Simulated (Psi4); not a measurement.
Someone meant to run MP2/STO-3G (Psi4) on C₄H₉NO, singlet, geometry from GFN2-xTB.

The Psi4 input:
```
memory 2 GB

molecule mol {
0 1
C    -1.67732196   -0.50074772   -0.65125544
N    -0.57422778   -0.00792134    0.14175086
C    -0.86869143    0.33280828    1.51208061
C     0.67424499   -0.00386145   -0.38905005
C     1.78455202    0.44966916    0.53412904
C     1.78455202    0.44966916    0.53412904
O     0.88585823   -0.33651426   -1.53961564
H    -2.44944444    0.26546260   -0.74932265
H    -1.29193779   -0.75297076   -1.63723256
H    -2.11223673   -1.39244003   -0.19336541
H    -0.34513720    1.23939610    1.81400081
H    -0.59346284   -0.47578459    2.19769932
H    -1.93881019    0.51078421    1.60496050
H     2.72960926    0.32720761    0.01256754
H     1.66052237    1.49927813    0.79283406
H     1.79692460   -0.14057928    1.44710246
}

set basis sto-3g
set reference rhf

energy('mp2')
print_variables()
```

Output, abridged:

```
Traceback (most recent call last):
  File "psi4", line 375, in <module>
  File "<string>", line 15, in <module>
  File "site-packages/psi4/driver/molutil.py", line 285, in geometry
  File "site-packages/qcelemental/molparse/from_string.py", line 277, in from_string
  File "site-packages/qcelemental/molparse/from_arrays.py", line 97, in from_input_arrays
  File "site-packages/qcelemental/molparse/from_arrays.py", line 352, in from_arrays
  File "site-packages/qcelemental/molparse/from_arrays.py", line 612, in validate_and_fill_geometry

qcelemental.exceptions.ValidationError: Following atoms are too close: [(4, np.int64(5), np.float64(0.0))]

Printing out the relevant lines from the Psithon --> Python processed input file:
    from psi4.driver.wrapper_database import database, db, DB_RGT, DB_RXN
    from psi4.driver.wrapper_autofrag import auto_fragments
    psi4_io = core.IOManager.shared_object()
    core.set_memory_bytes(2000000000)

--> mol = geometry("""
    0 1
    C    -1.67732196   -0.50074772   -0.65125544
    N    -0.57422778   -0.00792134    0.14175086
    C    -0.86869143    0.33280828    1.51208061
    C     0.67424499   -0.00386145   -0.38905005

!---------------------------------------------------------------------!
!                                                                     !
!  Following atoms are too close: [(4, np.int64(5), np.float64(0.0))] !
!                                                                     !
!---------------------------------------------------------------------!
```

Problem. Diagnose this run.

Solution. The line of atom 5 was pasted twice. The program stops before any SCF cycle: `qcelemental.exceptions.ValidationError: Following atoms are too close: [(4, np.int64(5), np.float64(0.0))]`. Mend: delete the second copy.
```diff
 0 1
-C    -1.67732196   -0.50074772   -0.65125544
-N    -0.57422778   -0.00792134    0.14175086
-C    -0.86869143    0.33280828    1.51208061
-C     0.67424499   -0.00386145   -0.38905005
-C     1.78455202    0.44966916    0.53412904
-C     1.78455202    0.44966916    0.53412904
-O     0.88585823   -0.33651426   -1.53961564
-H    -2.44944444    0.26546260   -0.74932265
-H    -1.29193779   -0.75297076   -1.63723256
-H    -2.11223673   -1.39244003   -0.19336541
-H    -0.34513720    1.23939610    1.81400081
-H    -0.59346284   -0.47578459    2.19769932
-H    -1.93881019    0.51078421    1.60496050
-H     2.72960926    0.32720761    0.01256754
-H     1.66052237    1.49927813    0.79283406
-H     1.79692460   -0.14057928    1.44710246
+  C    -1.677322   -0.500748   -0.651255
+  N    -0.574228   -0.007921    0.141751
+  C    -0.868691    0.332808    1.512081
+  C     0.674245   -0.003861   -0.389050
+  C     1.784552    0.449669    0.534129
+  O     0.885858   -0.336514   -1.539616
+  H    -2.449444    0.265463   -0.749323
+  H    -1.291938   -0.752971   -1.637233
+  H    -2.112237   -1.392440   -0.193365
+  H    -0.345137    1.239396    1.814001
+  H    -0.593463   -0.475785    2.197699
+  H    -1.938810    0.510784    1.604961
+  H     2.729609    0.327208    0.012568
+  H     1.660522    1.499278    0.792834
+  H     1.796925   -0.140579    1.447102
 }
```
The mended run converges to -282.74410 Eh.
